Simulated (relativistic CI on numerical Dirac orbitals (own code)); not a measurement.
Energy levels of Bk LXX

Method of calculation: Dirac-Coulomb-Breit CI, KLI orbitals optimised for each configuration, model QED, unscaled Slater integrals (own radial code, finite nucleus).

Configuration list (outside the closed core [Ne]): 3s2 3p6 3d10, 3s2 3p6 3d9 4s, 3s2 3p6 3d9 4p, 3s2 3p6 3d9 4d, 3s2 3p5 3d10 4s, 3s2 3p6 3d9 4f, 3s2 3p5 3d10 4p, 3s2 3p6 3d8 4s2, 3s2 3p6 3d8 4s 4p, 3s2 3p5 3d10 4d, 3s2 3p6 3d9 5s, 3s2 3p6 3d8 4s 4d, 3s2 3p6 3d8 4p2, 3s2 3p5 3d10 4f, 3s 3p6 3d10 4s, 3s2 3p5 3d9 4s2, 3s2 3p6 3d9 5p, 3s2 3p6 3d8 4p 4d, 3s2 3p6 3d9 5d, 3s2 3p5 3d9 4s 4p, 3s 3p6 3d10 4p, 3s2 3p6 3d9 5f, 3s2 3p6 3d9 5g, 3s2 3p6 3d8 4d2, 3s2 3p5 3d9 4s 4d, 3s2 3p5 3d9 4p2, 3s 3p6 3d10 4d, 3s2 3p4 3d10 4s2, 3s 3p6 3d9 4s2, 3s2 3p5 3d10 5s, 3s2 3p6 3d9 6s, 3s2 3p5 3d9 4p 4d, 3s2 3p6 3d9 6p, 3s 3p6 3d10 4f, 3s2 3p5 3d10 5p, 3s2 3p6 3d9 6d. Levels of other configurations are missing.

```csv
No.,Configuration,Term,J,E (Ry),%,Next component (%),Landé g,jj configuration (%)
41,3s2 3p6 3d9 4f,3G°,4,306.367,51,26 1G°,1.016,3d5/2^5 4f5/2 (100)
42,3s2 3p6 3d9 4d,3P,1,306.485,51,29 3S,1.464,3d3/2^3 3d5/2^6 4d5/2 (100)
43,3s2 3p6 3d9 4d,3G,4,306.779,49,40 1G,1.036,3d3/2^3 3d5/2^6 4d5/2 (100)
44,3s2 3p6 3d9 4d,3D,2,307.005,50,24 3P,1.149,3d3/2^3 3d5/2^6 4d5/2 (100)
45,3s2 3p6 3d9 4d,3F,3,307.197,50,25 1F,1.071,3d3/2^3 3d5/2^6 4d5/2 (100)
46,3s2 3p6 3d9 4f,3H°,6,307.585,100,,1.153,3d5/2^5 4f7/2 (100)
47,3s2 3p6 3d9 4f,1D°,2,307.762,54,29 3P°,1.099,3d5/2^5 4f7/2 (99)
48,3s2 3p6 3d9 4f,3F°,4,308.264,65,33 1G°,1.145,3d5/2^5 4f7/2 (100)
49,3s2 3p6 3d9 4f,3G°,5,308.433,83,16 1H°,1.153,3d5/2^5 4f7/2 (100)
50,3s2 3p6 3d9 4f,1F°,3,308.504,47,44 3D°,1.119,3d5/2^5 4f7/2 (99)
51,3s2 3p6 3d9 4f,1P°,1,310.591,42,38 3D°,0.917,3d5/2^5 4f7/2 (93)
52,3s2 3p6 3d9 4f,3H°,4,323.562,85,13 1G°,0.819,3d3/2^3 3d5/2^6 4f5/2 (100)
53,3s2 3p6 3d9 4f,3F°,2,323.852,51,38 1D°,0.870,3d3/2^3 3d5/2^6 4f5/2 (99)
54,3s2 3p6 3d9 4f,3G°,3,324.408,70,25 1F°,0.822,3d3/2^3 3d5/2^6 4f5/2 (100)
55,3s2 3p5 3d10 4p,3D,3,324.950,100,,1.317,3p3/2^3 4p3/2 (100)
56,3s2 3p5 3d10 4p,1P,1,324.975,56,36 3S,1.311,3p3/2^3 4p3/2 (100)
57,3s2 3p6 3d9 4f,3P°,2,325.422,48,39 3D°,1.271,3d3/2^3 3d5/2^6 4f7/2 (99)
58,3s2 3p5 3d10 4p,3P,2,325.521,67,33 1D,1.318,3p3/2^3 4p3/2 (100)
59,3s2 3p6 3d9 4f,3H°,5,325.735,47,40 1H°,1.028,3d3/2^3 3d5/2^6 4f7/2 (100)
60,3s2 3p6 3d9 4f,3F°,3,326.106,42,36 3D°,1.135,3d3/2^3 3d5/2^6 4f7/2 (100)
61,3s2 3p6 3d9 4f,1P°,1,326.201,58,30 3D°,0.917,3d3/2^3 3d5/2^6 4f5/2 (97)
62,3s2 3p6 3d9 4f,3G°,4,326.248,46,28 1G°,1.065,3d3/2^3 3d5/2^6 4f7/2 (100)
63,3s2 3p5 3d10 4p,1S,0,327.728,63,36 3P,,3p3/2^3 4p3/2 (98)
64,3s2 3p5 3d10 4d,3P°,0,341.078,100,,,3p3/2^3 4d3/2 (100)
65,3s2 3p5 3d10 4d,3P°,1,341.546,58,37 3D°,1.088,3p3/2^3 4d3/2 (99)
66,3s2 3p5 3d10 4d,3F°,3,341.592,53,40 1F°,1.048,3p3/2^3 4d3/2 (100)
67,3s2 3p5 3d10 4d,3D°,2,341.963,54,19 1D°,1.056,3p3/2^3 4d3/2 (100)
68,3s2 3p5 3d10 4d,3F°,4,347.940,100,,1.236,3p3/2^3 4d5/2 (100)
69,3s2 3p5 3d10 4d,1D°,2,348.188,48,42 3P°,1.195,3p3/2^3 4d5/2 (100)
70,3s2 3p5 3d10 4d,1P°,1,348.189,62,25 3P°,1.065,3p3/2^3 4d5/2 (100)
71,3s2 3p5 3d10 4d,3D°,3,348.523,71,26 1F°,1.227,3p3/2^3 4d5/2 (100)
72,3s2 3p5 3d10 4f,3D,1,364.267,100,,0.499,3p3/2^3 4f5/2 (100)
73,3s2 3p5 3d10 4f,3G,4,364.899,54,42 1G,1.023,3p3/2^3 4f5/2 (100)
74,3s2 3p5 3d10 4f,3D,2,364.976,60,39 3F,0.959,3p3/2^3 4f5/2 (93)
75,3s2 3p5 3d10 4f,3F,3,365.376,52,22 3G,0.992,3p3/2^3 4f5/2 (100)
76,3s2 3p5 3d10 4f,3G,5,366.629,100,,1.187,3p3/2^3 4f7/2 (100)
77,3s2 3p5 3d10 4f,1F,3,367.092,46,40 3D,1.126,3p3/2^3 4f7/2 (100)
78,3s2 3p5 3d10 4f,3F,4,367.540,71,25 1G,1.167,3p3/2^3 4f7/2 (100)
79,3s2 3p5 3d10 4f,1D,2,367.862,65,18 3D,0.973,3p3/2^3 4f7/2 (93)
80,3s2 3p5 3d10 4s,3P°,0,371.349,100,,,3p1/2 3p3/2^4 4s (100)
81,3s2 3p5 3d10 4s,3P°,1,371.537,66,34 1P°,1.308,3p1/2 3p3/2^4 4s (100)
82,3s2 3p6 3d9 5s,3D,3,381.530,100,,1.315,3d5/2^5 5s (100)
83,3s2 3p6 3d9 5s,1D,2,381.612,60,40 3D,1.044,3d5/2^5 5s (100)
84,3s2 3p5 3d10 4p,3D,1,383.004,74,23 1P,0.643,3p1/2 3p3/2^4 4p1/2 (100)
85,3s2 3p5 3d10 4p,3P,0,384.782,64,36 1S,,3p1/2 3p3/2^4 4p1/2 (100)
86,3s2 3p6 3d9 5p,3P°,2,387.300,49,35 3D°,1.272,3d5/2^5 5p1/2 (100)
87,3s2 3p6 3d9 5p,3F°,3,387.333,45,33 1F°,1.091,3d5/2^5 5p1/2 (100)
88,3s 3p6 3d10 4s,3S,1,399.182,98,1 3s2 3p6 3d9 5s 3D,1.960,3s 4s (98)
89,3s2 3p6 3d9 5s,3D,1,399.410,99,1 3s 3p6 3d10 4s 3S,0.485,3d3/2^3 3d5/2^6 5s (99)
90,3s2 3p6 3d9 5s,3D,2,399.435,60,40 1D,1.080,3d3/2^3 3d5/2^6 5s (100)
91,3s 3p6 3d10 4s,1S,0,400.642,99,1 3s2 3p6 3d9 5d 1S,,3s 4s (99)
92,3s2 3p6 3d9 5p,3F°,4,402.675,100,,1.235,3d5/2^5 5p3/2 (100)
93,3s2 3p6 3d9 5p,1D°,2,402.767,45,42 3P°,1.187,3d5/2^5 5p3/2 (100)
94,3s2 3p6 3d9 5p,1P°,1,402.788,57,32 3P°,1.074,3d5/2^5 5p3/2 (100)
95,3s2 3p6 3d9 5p,3D°,3,402.918,71,26 1F°,1.224,3d5/2^5 5p3/2 (100)
96,3s2 3p6 3d9 5p,3F°,2,405.141,74,22 1D°,0.746,3d3/2^3 3d5/2^6 5p1/2 (100)
97,3s2 3p6 3d9 5p,3D°,1,405.295,48,36 1P°,0.814,3d3/2^3 3d5/2^6 5p1/2 (100)
98,3s2 3p6 3d9 5d,3P,1,410.526,49,35 3S,1.508,3d5/2^5 5d3/2 (100)
99,3s2 3p6 3d9 5d,3G,4,410.679,50,41 1G,1.032,3d5/2^5 5d3/2 (100)
100,3s2 3p6 3d9 5d,3D,2,410.775,50,27 3P,1.161,3d5/2^5 5d3/2 (100)
101,3s2 3p6 3d9 5d,3F,3,410.877,50,23 1F,1.070,3d5/2^5 5d3/2 (100)
102,3s 3p6 3d10 4p,3P°,0,411.089,100,,,3s 4p1/2 (100)
103,3s 3p6 3d10 4p,3P°,1,411.112,67,33 1P°,1.309,3s 4p1/2 (100)
104,3s2 3p6 3d9 5d,1P,1,413.748,57,26 3S,1.158,3d5/2^5 5d5/2 (100)
105,3s2 3p6 3d9 5d,3G,5,413.809,100,,1.187,3d5/2^5 5d5/2 (100)
106,3s2 3p6 3d9 5d,3D,3,414.019,61,37 1F,1.183,3d5/2^5 5d5/2 (100)
107,3s2 3p6 3d9 5d,1D,2,414.062,49,43 3P,1.177,3d5/2^5 5d5/2 (100)
108,3s2 3p6 3d9 5d,3F,4,414.100,81,19 1G,1.189,3d5/2^5 5d5/2 (100)
109,3s2 3p5 3d10 4p,3P,1,415.471,50,29 3S,1.496,3p1/2 3p3/2^4 4p3/2 (99)
110,3s2 3p5 3d10 4p,3D,2,415.471,50,33 1D,1.150,3p1/2 3p3/2^4 4p3/2 (100)
```

Energies count from the lowest computed level; ° marks odd parity. Filled j subshells are mostly left out of the jj labels.

The mean weight of the leading LS term, summed over parents, in these 70 levels is 66 %, and that of the leading jj configuration (from the same eigenvectors) 99 %, so jj coupling describes them better and the LS labels are nominal.

At this charge energies of transitions that change n are usually good to better than 1 %, and those within a shell (Δn = 0) to a few per cent.

LS names give the leading component of a level, which can be under half, so a name can repeat, a term be missing and a line seem to break the LS rules.

Time and hardware: the calculation behind this needed 4 s (wall time) on one thread (processor not recorded).
